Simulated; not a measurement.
```yaml
crystal:
  periodic: [false, false, false]
  atoms:
    - {symbol: C, position_ang: [-0.717203, -1.991518, -0.968888]}
    - {symbol: Ga, position_ang: [0.535233, -0.789409, -0.014271]}
    - {symbol: C, position_ang: [1.926180, 0.063296, -0.977975]}
    - {symbol: O, position_ang: [-0.805122, 1.014999, 0.059490]}
    - {symbol: Si, position_ang: [-1.046014, 1.653594, 1.651624]}
    - {symbol: H, position_ang: [-0.346755, -3.062010, -0.962836]}
    - {symbol: H, position_ang: [-0.951536, -1.733538, -1.933090]}
    - {symbol: H, position_ang: [-1.702718, -2.115268, -0.347536]}
    - {symbol: H, position_ang: [0.602527, -0.829272, 1.591246]}
    - {symbol: H, position_ang: [2.399757, 0.960304, -0.513502]}
    - {symbol: H, position_ang: [2.758123, -0.667040, -1.186900]}
    - {symbol: H, position_ang: [1.645792, 0.337623, -2.022089]}
    - {symbol: H, position_ang: [-0.581770, 1.706644, -0.520638]}
    - {symbol: H, position_ang: [0.113743, 1.995086, 2.353620]}
    - {symbol: H, position_ang: [-1.934988, 2.815946, 1.472803]}
    - {symbol: H, position_ang: [-1.881805, 0.536255, 2.291634]}
basis:
  gaussian: {orbitals: def2-TZVPP}
hamiltonian: {xc: {name: HF}}
correlation: {method: mp2, frozen_orbitals: {C: 0}}
```

```sh
$ dft run in.yaml --threads 4 --pin off --events-out ev --progress --plain --max-ram 11315MiB
```

Shortened log:

```
Functional definition: HF
Error: "frozen_orbitals" has no count for Ga
```

What is wrong with this run?

Frozen orbitals are typed for one element alone, and the program wants a count for each. The program refused the input.
